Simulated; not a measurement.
Input (CAM-B3LYP/def2-TZVPD):

Input:
```yaml
crystal:
  periodic: [false, false, false]
  atoms:
    - {symbol: O, position_ang: [1.72672343, -0.86871458, -0.67641087]}
    - {symbol: C, position_ang: [1.18174872, 0.10347818, -0.25439117]}
    - {symbol: C, position_ang: [-0.31702514, 0.12817975, 0.11483282]}
    - {symbol: F, position_ang: [-0.44622212, 0.46472768, 1.41214200]}
    - {symbol: F, position_ang: [-0.91571287, -1.03781772, -0.08897633]}
    - {symbol: F, position_ang: [-0.93666235, 1.07162719, -0.61928171]}
    - {symbol: H, position_ang: [1.68524708, 1.07293467, -0.08631850]}
basis:
  gaussian:
    orbitals: def2-TZVPD
hamiltonian:
  xc: {name: CAM-B3LYP}
output: {forces: true}
```

Output:

```
Functional definition: CAM-B3LYP
integrals: 0.21 GiB planned
1174 factors; their error is unknown
integrals: 0.25 GiB planned
362 factors; integrals over basis functions are off by at most 2.6e-5 eV
mean field: 1.83 GiB planned
mean field evaluation 1: about -12284.2472 eV, gradient 5.9e1 eV
mean field evaluation 2: about -12277.7915 eV, gradient 8.8e1 eV
mean field evaluation 4: about -12289.3102 eV, gradient 4.1e0 eV
mean field evaluation 8: about -12289.3321 eV, gradient 6.6e-2 eV
mean field evaluation 16: about -12289.3438 eV, gradient 1.6e-4 eV
mean field -12289.34376279 eV, -451.6250532661 hartree, gradient 3.3e-5 eV, S^2 0.000000; 0 other end points of the search recorded, 0 dependent functions left out
the calculation of the forces begins
reference -12289.34389843 eV, -451.6250582510 hartree; 24, 24 occupied and 219, 219 virtual orbitals, 1174 factors
Total energy: -12289.34389843 eV, -451.6250582510 hartree
Atom 0 at     1.726723    -0.868715    -0.676411 Å, force    -0.231347     0.346541     0.159384 eV/Å
Atom 1 at     1.181749     0.103478    -0.254391 Å, force     0.046994    -0.240580    -0.083220 eV/Å
Atom 2 at    -0.317025     0.128180     0.114833 Å, force    -0.110902    -0.019603     0.020918 eV/Å
Atom 3 at    -0.446222     0.464728     1.412142 Å, force     0.015694    -0.086139    -0.352236 eV/Å
Atom 4 at    -0.915713    -1.037818    -0.088976 Å, force     0.145170     0.320081     0.060578 eV/Å
Atom 5 at    -0.936662     1.071627    -0.619282 Å, force     0.151483    -0.254171     0.210206 eV/Å
Atom 6 at     1.685247     1.072935    -0.086319 Å, force    -0.017091    -0.066129    -0.015630 eV/Å
Dipole moment:     0.121319     0.343460     0.073321 e Å
```
